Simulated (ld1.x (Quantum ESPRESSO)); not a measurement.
# Mg PAW: all-electron and pseudo phase curves

```json
{
  "Element": "magnesium (Mg)",
  "Generator": "ld1.x (Quantum ESPRESSO) 7.5",
  "Type": "PAW",
  "Functional": "PBE",
  "Relativity": "non-relativistic",
  "Frozen core": "[He] 2s2",
  "Valence charge": "8",
  "Reference configuration": "2p6 3s1 3p0 (charge +1)",
  "Partial waves": "3s (bound): rcut 1.80, rcutus 2.35 bohr; 3s channel at 2.15 Ry: rcut 1.80, rcutus 2.35 bohr; 2p (bound): rcut 1.30, rcutus 1.40 bohr; 3p (bound, empty): rcut 1.30, rcutus 1.40 bohr",
  "Local potential": "all-electron potential smoothed inside 1.10 bohr (lloc = -1)",
  "Core correction": "Bessel-smoothed model core, default radius (core density twice the valence density)",
  "Augmentation charge": "PSQ, inside the norm-conserving radii"
}
```

The phase is arctan(r·u′/u) with u = r·R(r), unwrapped; energies in Ry, scanned from -6 to 5 Ry. A pole is an energy at which the radial function vanishes at the test radius. The pseudo phase is shifted by a multiple of π to meet the all-electron one at the reference energy, and phase errors are pseudo minus all-electron; the curves can meet again beyond the range given. Levels narrower than the energy grid can be missing from the lists of poles.

Task: For each channel, where are the poles, and over which energies does the pseudopotential scatter like the atom?

Result:

```csv
channel,radius (bohr),reference energy (Ry),"poles, all-electron","poles, pseudo",unbroken range about the reference energy with phases within 0.05 rad,phase error 1 Ry above the reference energy (rad)
s,2.54,-0.83,1.01,1.00,below 3.9,-0.001
p,2.54,-0.52,"-4.08, 1.75","-4.08, 1.74",below 4.1,-0.001
```

Phases in the p channel:

| E (Ry) | all-electron | pseudo |
| --- | --- | --- |
| -6.00 | 1.394 | 1.394 |
| -5.48 | 1.384 | 1.384 |
| -4.96 | 1.370 | 1.370 |
| -4.44 | 1.347 | 1.347 |
| -3.92 | -1.769 | -1.769 |
| -3.40 | -1.811 | -1.811 |
| -2.88 | -1.843 | -1.843 |
| -2.36 | -1.887 | -1.887 |
| -1.84 | -1.953 | -1.953 |
| -1.32 | -2.075 | -2.075 |
| -0.80 | -2.364 | -2.364 |
| -0.28 | -3.251 | -3.251 |
| 0.24 | -4.189 | -4.190 |
| 0.76 | -4.503 | -4.503 |
| 1.28 | -4.638 | -4.639 |
| 1.80 | -4.719 | -4.721 |
| 2.32 | -4.782 | -4.786 |
| 2.84 | -4.843 | -4.849 |
| 3.36 | -4.918 | -4.930 |
| 3.88 | -5.032 | -5.064 |
| 4.40 | -5.279 | -5.397 |
| 4.92 | -6.071 | -6.507 |

The run behind this took 1.4 s of wall time on one thread (processor not recorded).
